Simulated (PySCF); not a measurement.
Gas-phase reaction: 2 Te(CH3)2 ⇌ 2 H2Te + C4H8 (1-butene)

Energies from PySCF, thermal terms from the rigid-rotor harmonic-oscillator model, ideal gas at 1 bar. † marks an energy on the PBE0/def2-TZVP geometry and frequencies; other levels use their own. MP2 and CCSD(T) freeze the core. All species are closed-shell singlets. Te: scalar-relativistic def2 core potential, no spin-orbit coupling. MP2 isn't extrapolated to the basis-set limit. CCSD(T) isn't extrapolated to the basis-set limit.

PBE0/def2-TZVP gives ΔH°(298 K) = 88 kJ.

Task: What do MP2/def2-TZVPP†, MP2/def2-SVP†, CCSD(T)/def2-SVP† give?

Result: MP2/def2-TZVPP†: 110 kJ; MP2/def2-SVP†: 46 kJ; CCSD(T)/def2-SVP†: 21 kJ. For scale, ΔH°(298 K) is 88 kJ at this level, 82 kJ at ωB97M-V/def2-TZVP†, and runs from -22 to 110 kJ over the 17 levels computed († marks an energy on the PBE0/def2-TZVP geometry).
